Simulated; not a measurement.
**Molecular dynamics of H$_{7}$N$_{3}$Si**

The input (input.yaml):

```yaml
crystal:
  periodic: [false, false, false]
  atoms:
    - { symbol: Si, position_ang: [0.031879, -0.020182, 0.006845] }
    - { symbol: H, position_ang: [0.126796, -0.082332, 1.445091] }
    - { symbol: "N", position_ang: [1.652161, 0.268856, -0.641621] }
    - { symbol: H, position_ang: [2.321179, -0.424247, -0.233642] }
    - { symbol: H, position_ang: [1.682825, 0.063496, -1.667444] }
    - { symbol: "N", position_ang: [-1.05898, 1.306233, -0.41896] }
    - { symbol: H, position_ang: [-0.966114, 1.549933, -1.43274] }
    - { symbol: H, position_ang: [-0.754347, 2.179687, 0.069904] }
    - { symbol: "N", position_ang: [-0.608781, -1.564066, -0.573552] }
    - { symbol: H, position_ang: [-1.480605, -1.799972, -0.045251] }
    - { symbol: H, position_ang: [-0.940213, -1.477405, -1.562732] }
basis:
  gaussian: { orbitals: STO-3G }
hamiltonian:
  xc: pbe0
md:
  timestep: 0.5
  n_steps: 250
  ensemble: nve
  temperature: 500.0
  initial_velocities: maxwell_boltzmann
  seed: 823224
```

Run as:

```bash
$ dft run input.yaml --threads 1 --pin off --max-ram 2048MiB --backend cpu --events-out ev --progress --plain --runs-dir out
```

It starts from a relaxed structure.

Output, in part (one step line in 9, the closing report, with atoms numbered from 0):

```
md step     0: t =     0.00 fs  T =   500.0 K  F+E_penalty+E_count = -12303.60043760 eV  E_kin = 0.581670 eV  conserved = -12303.01876760 eV  (19 SCF iters)
md step     9: t =     4.50 fs  T =   376.5 K  F+E_penalty+E_count = -12303.45572250 eV  E_kin = 0.437996 eV  conserved = -12303.01772657 eV  (25 SCF iters)
md step    18: t =     9.00 fs  T =   194.9 K  F+E_penalty+E_count = -12303.24146917 eV  E_kin = 0.226698 eV  conserved = -12303.01477080 eV  (26 SCF iters)
md step    27: t =    13.50 fs  T =   362.2 K  F+E_penalty+E_count = -12303.43866573 eV  E_kin = 0.421345 eV  conserved = -12303.01732025 eV  (26 SCF iters)
md step    36: t =    18.00 fs  T =   428.2 K  F+E_penalty+E_count = -12303.51636326 eV  E_kin = 0.498194 eV  conserved = -12303.01816948 eV  (26 SCF iters)
md step    45: t =    22.50 fs  T =   212.2 K  F+E_penalty+E_count = -12303.26133207 eV  E_kin = 0.246825 eV  conserved = -12303.01450746 eV  (26 SCF iters)
md step    54: t =    27.00 fs  T =   235.3 K  F+E_penalty+E_count = -12303.28761682 eV  E_kin = 0.273686 eV  conserved = -12303.01393043 eV  (25 SCF iters)
md step    63: t =    31.50 fs  T =   324.9 K  F+E_penalty+E_count = -12303.39346067 eV  E_kin = 0.377994 eV  conserved = -12303.01546708 eV  (26 SCF iters)
md step    72: t =    36.00 fs  T =   279.6 K  F+E_penalty+E_count = -12303.34044776 eV  E_kin = 0.325266 eV  conserved = -12303.01518177 eV  (25 SCF iters)
md step    81: t =    40.50 fs  T =   144.3 K  F+E_penalty+E_count = -12303.17988986 eV  E_kin = 0.167851 eV  conserved = -12303.01203902 eV  (26 SCF iters)
md step    90: t =    45.00 fs  T =   206.0 K  F+E_penalty+E_count = -12303.25247990 eV  E_kin = 0.239625 eV  conserved = -12303.01285479 eV  (25 SCF iters)
md step    99: t =    49.50 fs  T =   311.3 K  F+E_penalty+E_count = -12303.37718752 eV  E_kin = 0.362156 eV  conserved = -12303.01503184 eV  (25 SCF iters)
md step   108: t =    54.00 fs  T =   261.4 K  F+E_penalty+E_count = -12303.31809972 eV  E_kin = 0.304134 eV  conserved = -12303.01396612 eV  (26 SCF iters)
md step   117: t =    58.50 fs  T =   133.2 K  F+E_penalty+E_count = -12303.16588097 eV  E_kin = 0.154940 eV  conserved = -12303.01094083 eV  (21 SCF iters)
md step   126: t =    63.00 fs  T =   275.0 K  F+E_penalty+E_count = -12303.33409184 eV  E_kin = 0.319957 eV  conserved = -12303.01413507 eV  (25 SCF iters)
md step   135: t =    67.50 fs  T =   267.3 K  F+E_penalty+E_count = -12303.32515238 eV  E_kin = 0.310915 eV  conserved = -12303.01423739 eV  (25 SCF iters)
md step   144: t =    72.00 fs  T =   134.4 K  F+E_penalty+E_count = -12303.16708651 eV  E_kin = 0.156296 eV  conserved = -12303.01079079 eV  (26 SCF iters)
md step   153: t =    76.50 fs  T =   142.0 K  F+E_penalty+E_count = -12303.17614937 eV  E_kin = 0.165153 eV  conserved = -12303.01099656 eV  (26 SCF iters)
md step   162: t =    81.00 fs  T =   243.6 K  F+E_penalty+E_count = -12303.29612970 eV  E_kin = 0.283435 eV  conserved = -12303.01269452 eV  (26 SCF iters)
md step   171: t =    85.50 fs  T =   192.2 K  F+E_penalty+E_count = -12303.23521520 eV  E_kin = 0.223603 eV  conserved = -12303.01161219 eV  (26 SCF iters)
md step   180: t =    90.00 fs  T =    95.3 K  F+E_penalty+E_count = -12303.12000450 eV  E_kin = 0.110867 eV  conserved = -12303.00913763 eV  (25 SCF iters)
md step   189: t =    94.50 fs  T =   113.6 K  F+E_penalty+E_count = -12303.14318335 eV  E_kin = 0.132138 eV  conserved = -12303.01104541 eV  (26 SCF iters)
md step   198: t =    99.00 fs  T =   266.2 K  F+E_penalty+E_count = -12303.32278216 eV  E_kin = 0.309735 eV  conserved = -12303.01304675 eV  (25 SCF iters)
md step   207: t =   103.50 fs  T =   197.3 K  F+E_penalty+E_count = -12303.24175226 eV  E_kin = 0.229471 eV  conserved = -12303.01228129 eV  (25 SCF iters)
md step   216: t =   108.00 fs  T =    95.2 K  F+E_penalty+E_count = -12303.12108008 eV  E_kin = 0.110718 eV  conserved = -12303.01036181 eV  (26 SCF iters)
md step   225: t =   112.50 fs  T =   301.4 K  F+E_penalty+E_count = -12303.36527858 eV  E_kin = 0.350652 eV  conserved = -12303.01462610 eV  (25 SCF iters)
md step   234: t =   117.00 fs  T =   361.5 K  F+E_penalty+E_count = -12303.43518839 eV  E_kin = 0.420510 eV  conserved = -12303.01467820 eV  (25 SCF iters)
md step   243: t =   121.50 fs  T =   115.2 K  F+E_penalty+E_count = -12303.14529820 eV  E_kin = 0.133961 eV  conserved = -12303.01133714 eV  (26 SCF iters)
md step   250: t =   125.00 fs  T =   287.5 K  F+E_penalty+E_count = -12303.34922300 eV  E_kin = 0.334412 eV  conserved = -12303.01481147 eV  (22 SCF iters)
Total energy: -12303.34924125 eV, -452.1397451062 hartree
Atom 0 at     0.017425    -0.011986     0.005494 Å, force     0.978305    -0.625161    -1.655814 eV/Å
Atom 1 at     0.201557    -0.081375     1.392150 Å, force    -0.270205     0.041432     1.263782 eV/Å
Atom 2 at     1.661755     0.285079    -0.645980 Å, force     0.673114    -0.938904     2.026084 eV/Å
Atom 3 at     2.335818    -0.466421    -0.231650 Å, force    -1.176727     1.188414    -0.571297 eV/Å
Atom 4 at     1.634075     0.014875    -1.628936 Å, force     0.172091    -0.325625    -1.692667 eV/Å
Atom 5 at    -1.033281     1.307328    -0.432975 Å, force    -0.588082    -1.312816     0.114300 eV/Å
Atom 6 at    -0.919857     1.720616    -1.362706 Å, force     0.259720     0.072405    -0.767403 eV/Å
Atom 7 at    -0.877371     2.058545     0.220102 Å, force     0.040097     1.529896     1.045146 eV/Å
Atom 8 at    -0.608660    -1.602655    -0.568326 Å, force    -0.686785     0.427096     1.902391 eV/Å
Atom 9 at    -1.552223    -1.680446    -0.050641 Å, force     0.916062    -0.202196    -0.620306 eV/Å
Atom 10 at    -0.921858    -1.489413    -1.544780 Å, force    -0.317590     0.145459    -1.044216 eV/Å
Dipole moment:    -0.110867     0.090575    -0.144523 e Å
```

The run went to its last step. The conserved energy stayed within 0.88 meV per atom of its start (net change 0.36 meV per atom), so the integration is sound. Over the second half the temperature averaged 0.49 of the 500 K drawn at the start: a run that starts near a minimum puts about half its kinetic energy into the potential. A run of 0.12 ps of so small a system gives no equilibrium averages. Limits of this set-up: minimal basis.

The same pairs are bonded in the first frame and the last. Pairs count as bonded within 1.25 times the sum of covalent radii (0.12 Å more for H–H).

Last frame:

```xyz
11
Properties=species:S:1:pos:R:3
Si 0.017 -0.012 0.005
H 0.202 -0.081 1.392
N 1.662 0.285 -0.646
H 2.336 -0.466 -0.232
H 1.634 0.015 -1.629
N -1.033 1.307 -0.433
H -0.920 1.721 -1.363
H -0.877 2.058 0.220
N -0.609 -1.603 -0.568
H -1.552 -1.680 -0.051
H -0.922 -1.489 -1.545
```

Time of the run: 6.1 min on 1 thread of Arm Neoverse V2, on a shared host, peak memory 0.087 GiB.
